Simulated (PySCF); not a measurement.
PySCF was given this input:
```python
from pyscf import gto, scf, dft

mol = gto.Mole()
mol.atom = '''
    F     2.344116    0.016390   -0.523419
    Si   -0.016259   -0.011009    0.427829
    F    -0.718422    1.262205   -0.217129
    F    -0.715262   -1.251196   -0.281682
'''
mol.basis = 'def2-svp'
mol.charge = 0
mol.spin = 1
mol.verbose = 4
mol.build()

mf = dft.UKS(mol)
mf.xc = 'pbe'
mf.kernel()
```

Question: What is the computed number of basis functions (PySCF with PBE/def2-SVP)?

Answer: 60

Question: Give the nuclear repulsion energy at the level PBE/def2-SVP.

Answer: 152.9024 Eh

Question: Give the Mulliken (on the basis functions themselves) charges in atom order at the level PBE/def2-SVP.

Answer: F1 -0.30, Si2 0.77, F3 -0.24, F4 -0.24

Question: Predict the dipole moment from PBE/def2-SVP.

Answer: 3.15 D

These values belong to the state on which the SCF converged, which isn't shown to be the lowest.
